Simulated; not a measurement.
Values are calculated unless marked as measured or tabulated.
Neutral rutherfordium, configuration [Rn] 5f14 6d2 7s2. Code: a radial shooting solver on a logarithmic mesh with Libxc functionals. Model: non-relativistic Kohn-Sham, SCAN, spin-unpolarised, spherical densities, point nucleus; meta-GGA in the generalised Kohn-Sham scheme; relativity is left out, which matters for an element this heavy.

Local quantities along the radius. ELF = 1/(1 + alpha^2) is the electron localisation function; alpha = (tau - tau_W)/tau_unif compares the Pauli kinetic energy density with that of the uniform gas; 4 pi r^2 rho is in e/bohr; s = |grad rho|/(2 (3 pi^2)^(1/3) rho^(4/3)) is the reduced gradient; r v_xc is r times the local exchange-correlation potential (hartree bohr, multiplicative part alone).

r (bohr)     ELF    alpha  4 pi r^2 rho       s    r v_xc
0.0005687  0.999  0.02423         2.944  0.3743  -0.08957
0.0007894  0.999  0.02576         5.418  0.3800   -0.1116
0.001087   0.999  0.02800         9.658  0.3878   -0.1402
0.001509   0.999  0.03151         17.05  0.3991   -0.1789
0.002078   0.999  0.03697         28.73  0.4147   -0.2275
0.002885   0.998  0.04640         46.84  0.4375   -0.2899
0.003973   0.996  0.06305         70.94  0.4693   -0.3636
0.005515   0.991  0.09720         99.64  0.5159   -0.4510
0.007595   0.971   0.1722         124.3  0.5780   -0.5475
0.01054    0.881   0.3672         135.7  0.6505   -0.6854
0.01452    0.591   0.8321         131.0  0.6687   0.09369
0.02016    0.341    1.390         128.1  0.4917   -0.7032
0.02776    0.466    1.071         152.9  0.2785   -0.6877
0.03853    0.692   0.6668         191.9  0.3061    -1.114
0.05307    0.601   0.8147         191.2  0.4133   -0.8188
0.07367    0.390    1.250         172.7  0.3125    -1.125
0.1014     0.598   0.8194         195.2  0.2305    -1.577
0.1408     0.570   0.8686         174.8  0.3880   -0.8926
0.1939     0.373    1.295         140.3  0.2293    -1.438
0.2692     0.705   0.6473         151.6  0.2787    -1.943
0.3708     0.427    1.159         82.37  0.5720    -2.151
0.5147     0.435    1.139         57.74  0.1675    -1.198
0.7088     0.687   0.6750         54.80  0.3811    -1.889
0.9839     0.399    1.227         26.39  0.5571    -1.629
1.355      0.484    1.033         13.64  0.5667    -1.221
1.881      0.485    1.030         5.880  0.8806    -1.058
2.59       0.170    2.207         1.995   1.090   -0.7862
3.596      0.363    1.325        0.9827  0.9402   -0.7766
4.952      0.693   0.6652        0.4482   1.561   -0.8773
6.874      0.589   0.8353       0.09137   3.698     1.730
9.467      0.132    2.570      0.006651   11.41    0.7531
13.14      0.002    21.83     0.0001204   53.34  -0.02704

On this mesh the ELF has minima near r = 0.020, 0.074, 0.19, 0.44, 1.2, 2.6 bohr, which separate the shells, and maxima near 0.039 (0.69), 0.12 (0.66), 0.27 (0.70), 0.71 (0.69), 1.6 (0.56), 5.9 (0.70).

Cost: the run behind this took 0.55 s on one thread (processor not recorded).
